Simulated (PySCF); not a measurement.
# Highest orbital energy against ionisation energy along the 6p block

Calculated with PySCF 2.14, no spin-orbit coupling. Each cell gives −ε(HOMO) / ΔSCF in eV; NIST values include spin-orbit coupling, (s) semi-empirical, (t) theoretical.

| species | UHF | LDA | PBE | PBE0 | r2SCAN | NIST (lowest levels) |
| --- | --- | --- | --- | --- | --- | --- |
| Tl²⁺ (x2c-TZVPPall, spin-free X2C) | 28.473 / 28.217 | 26.206 / 30.846 | 25.814 / 30.380 | 26.691 / 30.019 | 26.136 / 30.259 | 29.852 |
| Pb²⁺ (x2c-TZVPPall, spin-free X2C) | 30.166 / 29.828 | 27.871 / 32.679 | 27.446 / 32.177 | 28.383 / 31.822 | 27.649 / 31.961 | 31.937 |
| Bi²⁺ (x2c-TZVPPall, spin-free X2C) | 23.368 / 23.094 | 19.773 / 23.964 | 19.644 / 23.713 | 20.755 / 23.737 | 19.970 / 23.796 | 25.571 |
| Po²⁺ (x2c-TZVPPall, spin-free X2C) | 26.005 / 25.652 | 21.992 / 26.433 | 21.869 / 26.179 | 23.097 / 26.246 | 22.260 / 26.324 | 27.3 ± 0.7 (s) |
| At²⁺ (x2c-TZVPPall, spin-free X2C) | 28.687 / 28.268 | 24.210 / 28.896 | 24.107 / 28.661 | 25.461 / 28.780 | 24.592 / 28.907 | 26.58 ± 0.05 (s) |
| Rn²⁺ (x2c-TZVPPall, spin-free X2C) | 28.174 / 27.557 | 24.425 / 29.076 | 24.191 / 28.692 | 25.461 / 28.704 | 24.460 / 28.623 | 29.4 ± 1 (s) |

**Question.** How far is −ε(HOMO) from ΔSCF on average for each method, and why?

**Answer.** UHF 0.38 eV; LDA -4.57 eV; PBE -4.46 eV; PBE0 -3.24 eV; r2SCAN -4.13 eV. Hartree-Fock orbital energies lack relaxation and so exceed the ΔSCF value; semilocal functionals have convex E(N) from self-interaction, so their HOMO lies far too high; exact exchange moves hybrids part of the way back.

Cost: 5 of the runs behind this (PySCF) needed 1 to 8 s of wall time each (median 4.2 s), on one thread of Arm Neoverse V1. The hosts were shared with other jobs, which can slow a run. Work shared with other runs, such as the integrals, isn't counted.
